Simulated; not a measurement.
GaMe2(CCH) (C4H7Ga). Charge 0, multiplicity 1. Geometry PBE0-D4/def2-SVP, basis def2-TZVP.

```
run  HOMO (eV)  LUMO (eV)
  A     -10.18       0.87
  B      -6.28      -2.06
  C     -10.14       1.76
  D      -7.46      -1.23
  E      -6.50      -1.83
```

LC-ωPBE has ω = 0.4 bohr⁻¹.

Q: The runs used HF, LC-ωPBE, PBE, PBE0, r2SCAN. Estimate which is which.

A: A LC-ωPBE (range-separated); B PBE (0 % exact exchange); C HF (100 % exact exchange); D PBE0 (25 % exact exchange); E r2SCAN (0 % exact exchange). Exact exchange lowers occupied and raises empty levels; among semilocal functionals meta-GGAs tend to open the gap a little, and such runs are hard to tell apart. The gap grows from 4.22 eV (PBE) to 11.90 eV (HF).

Cost: 5 timed runs behind this (inputs of 12 atoms) took 2.1 to 4.6 s of wall time each (median 3 s), on 4 threads of Intel Xeon Platinum 8259CL. The hosts were shared with other jobs. The program was a development build.
